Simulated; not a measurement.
Stepwise reaction of `NB(N)S` with methanol, as a gas-phase model of exchange steps in deposition or etching. ΔE in kJ/mol.

Program: an electronic-structure code. Geometries: PBE0-D4/def2-TZVP. ΔE: electronic, gas phase. CCSD(T)/CBS is the MP2 limit (def2-TZVPP, def2-QZVPP) plus CCSD(T) − MP2 in def2-TZVPP, frozen cores. This one scheme is used for every species. DFT in def2-TZVPP. B3LYP here is the variant with VWN-RPA as its local correlation; programs differ in this. Each species was taken in one conformer, which may not be the lowest.

| step | reaction | PBE-D4 | B3LYP-D4 | ωB97M-V | CCSD(T)/CBS |
| --- | --- | --- | --- | --- | --- |
| 1 | `NB(N)S` + CH₃OH → `COB(N)S` + NH₃ | -29.8 | -31.7 | -30.6 | -31.2 |

(1) Give the row of step 2, `COB(N)S` + CH₃OH → `COB(S)OC` + NH₃. (An estimate is asked.)

(2) By hand: ΔE of the 2 steps together at CCSD(T)/CBS.

Results:

(1) Computed: 
```
step                              reaction  PBE-D4  B3LYP-D4  ωB97M-V  CCSD(T)/CBS
   2  `COB(N)S` + CH₃OH → `COB(S)OC` + NH₃   -30.7     -34.7    -34.9        -36.1
```

(2) (-31.2) + (-36.1) = -67.3 kJ/mol, or -33.6 kJ/mol a step.

In ΔE the steps differ by no more than 4.9 kJ/mol. All are downhill at CCSD(T)/CBS. PBE-D4 differs from CCSD(T)/CBS by 1.4 to 5.4 kJ/mol a step. Isolated molecules leave out the surface, adducts and barriers. Largest T1 diagnostic: 0.012.

Wall-clock times of runs on species here (4 to 13 atoms): PBE0-D4/def2-TZVPP single point (5 runs), 0.46 to 3.2 s each on 2 to 4 threads, plus one NVIDIA H100 GPU for one of the runs; PBE0-D4/def2-TZVP vibrational analysis (4 runs), 7.5 s to 2.3 min each on 2 to 4 threads. They ran on AMD EPYC 7R13 or Arm Neoverse V1 (where recorded). Some hosts and some GPUs were shared, and the program was a development build.
